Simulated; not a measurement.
An input meant for `C[Si](C)(C)[Si](C)(C)[Si](C)(C)C` (charge 0, singlet).

```yaml
crystal:
  periodic: [false, false, false]
  atoms:
    - {symbol: C, position_ang: [2.149254, -0.864125, 1.638458]}
    - {symbol: Si, position_ang: [1.969199, -0.149670, -0.115622]}
    - {symbol: C, position_ang: [2.150607, -1.551315, -1.388457]}
    - {symbol: C, position_ang: [3.347497, 1.130055, -0.407400]}
    - {symbol: Si, position_ang: [-0.128480, 0.895114, -0.372158]}
    - {symbol: C, position_ang: [-0.150312, 2.519342, 0.635983]}
    - {symbol: C, position_ang: [-0.397422, 1.294255, -2.222377]}
    - {symbol: Si, position_ang: [-1.876513, -0.494383, 0.383724]}
    - {symbol: C, position_ang: [-1.703362, -2.242597, -0.346673]}
    - {symbol: C, position_ang: [-3.544144, 0.242528, -0.162609]}
    - {symbol: C, position_ang: [-1.841932, -0.598839, 2.282533]}
    - {symbol: H, position_ang: [3.162971, -1.290913, 1.792020]}
    - {symbol: H, position_ang: [1.410665, -1.672031, 1.819281]}
    - {symbol: H, position_ang: [1.990211, -0.082234, 2.409379]}
    - {symbol: H, position_ang: [3.137826, -2.051042, -1.293080]}
    - {symbol: H, position_ang: [2.068197, -1.159297, -2.423136]}
    - {symbol: H, position_ang: [1.363563, -2.321553, -1.256555]}
    - {symbol: H, position_ang: [3.273202, 1.572492, -1.422241]}
    - {symbol: H, position_ang: [3.286740, 1.958663, 0.327915]}
    - {symbol: H, position_ang: [4.351190, 0.663907, -0.312865]}
    - {symbol: H, position_ang: [0.016920, 2.316329, 1.713713]}
    - {symbol: H, position_ang: [0.645380, 3.212796, 0.292556]}
    - {symbol: H, position_ang: [-1.124682, 3.041624, 0.535824]}
    - {symbol: H, position_ang: [0.406758, 1.952457, -2.612602]}
    - {symbol: H, position_ang: [-0.400475, 0.365579, -2.829202]}
    - {symbol: H, position_ang: [-1.367571, 1.809076, -2.382714]}
    - {symbol: H, position_ang: [-2.563989, -2.881828, -0.056752]}
    - {symbol: H, position_ang: [-1.661149, -2.213065, -1.454965]}
    - {symbol: H, position_ang: [-0.777779, -2.736973, 0.013620]}
    - {symbol: H, position_ang: [-3.680385, 1.266209, 0.243211]}
    - {symbol: H, position_ang: [-4.391616, -0.380042, 0.194920]}
    - {symbol: H, position_ang: [-3.611131, 0.305478, -1.268286]}
    - {symbol: H, position_ang: [-0.884381, -1.023796, 2.646685]}
    - {symbol: H, position_ang: [-2.666491, -1.239110, 2.661466]}
    - {symbol: H, position_ang: [-1.958377, 0.406890, 2.736387]}
basis:
  gaussian: {orbitals: "6-31++G**", final_grid: {core_spheres: 20, valence_spheres: 16, degree: 47}}
hamiltonian: {xc: {name: HF}}
correlation: {active_space: {window: {electrons: 6, orbitals: 2}}}
scf: {lower_state_search: off}
output: {forces: true}
```

```sh
$ dft run in.yaml --threads 2 --pin off --events-out ev --progress --plain --max-ram 32768MiB --backend cuda --devices 0, --max-vram 18GiB
```

Shortened log:

```
Functional definition: HF
3295 factors; integrals over basis functions are off by at most 1.3e-3 eV
mean field evaluation 1: about -32199.8379 eV, gradient 6.7e1 eV
mean field evaluation 2: about -32199.9965 eV, gradient 6.7e1 eV
mean field evaluation 4: about -32212.3347 eV, gradient 5.2e0 eV
mean field evaluation 8: about -32212.4709 eV, gradient 1.8e-1 eV
mean field -32212.47106911 eV, -1183.7864773926 hartree, gradient 6.5e-6 eV, S^2 0.000000; 0 other end points of the search recorded, 0 dependent functions left out
reference -32212.47106911 eV, -1183.7864773926 hartree; 57, 57 occupied and 308, 308 virtual orbitals, 3295 factors
Error: 6 electrons in 2 orbitals form no window around the highest filled level of the reference
```

Q: What is wrong with this run?

A: The active space doesn't fit the electrons. The run stopped with an error.

The calculation behind this (35 atoms in its input) lasted 3.9 s of wall time on one NVIDIA H100 GPU, with 2 threads of AMD EPYC 7R13. The host and GPU were shared with other jobs. The program was a development build.
